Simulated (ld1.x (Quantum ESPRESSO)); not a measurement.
**Cutoff test, praseodymium, RRKJ**

praseodymium, norm-conserving RRKJ (Kleinman–Bylander form), made with ld1.x (Quantum ESPRESSO) 7.5 (PBE, scalar-relativistic). Core [Kr] 4d10 5s2, reference 4f3 5p6 5d0 6s1 6p0 (charge +1). Waves: 5p (bound): rc 2.60 bohr; 5d (bound, empty): rc 3.15 bohr; 4f (bound): rc 1.05 bohr; 6s (bound): rc 2.95 bohr. Local part: the s channel. Core correction: none.

The pseudo-atom Hamiltonian at the reference potential is diagonalised in spherical Bessel functions j_l(qr) that vanish at 20 bohr, with q² up to the cutoff. All-electron valence levels (Ry): 5p -2.0079, 6p -0.3821, 5d -0.5398, 4f -0.5166, 6s -0.5939.

How do the lowest levels (Ry) of each channel move with the cutoff, and are there ghosts?

```csv
cutoff (Ry),p #1,p #2,d #1,f #1,f #2,s #1,Σ f·Δε (mRy)
8,-1.9900,-0.3519,-0.5225,-0.0854,0.0146,-0.5919,1403.3
21,-2.0078,-0.3521,-0.5398,-0.0855,0.0145,-0.5937,1294.8
50,-2.0079,-0.3521,-0.5398,-0.0856,0.0143,-0.5939,1293.6
90,-2.0079,-0.3521,-0.5398,-0.0862,0.0130,-0.5939,1291.6
180,-2.0079,-0.3521,-0.5398,-0.5134,-0.0834,-0.5939,10.2
350,-2.0079,-0.3521,-0.5398,-0.5168,-0.0834,-0.5939,0.1
400,-2.0079,-0.3521,-0.5398,-0.5168,-0.0834,-0.5939,0.0
```

Result: no extra level below or beside the all-electron valence levels (p, d, f, s tested); 10 mRy is reached at 200 Ry and 1 mRy at 260 Ry.

Its largest configuration-test error is -603 meV.

Time and hardware: the run behind this needed 2 s of wall time on one thread (processor not recorded).
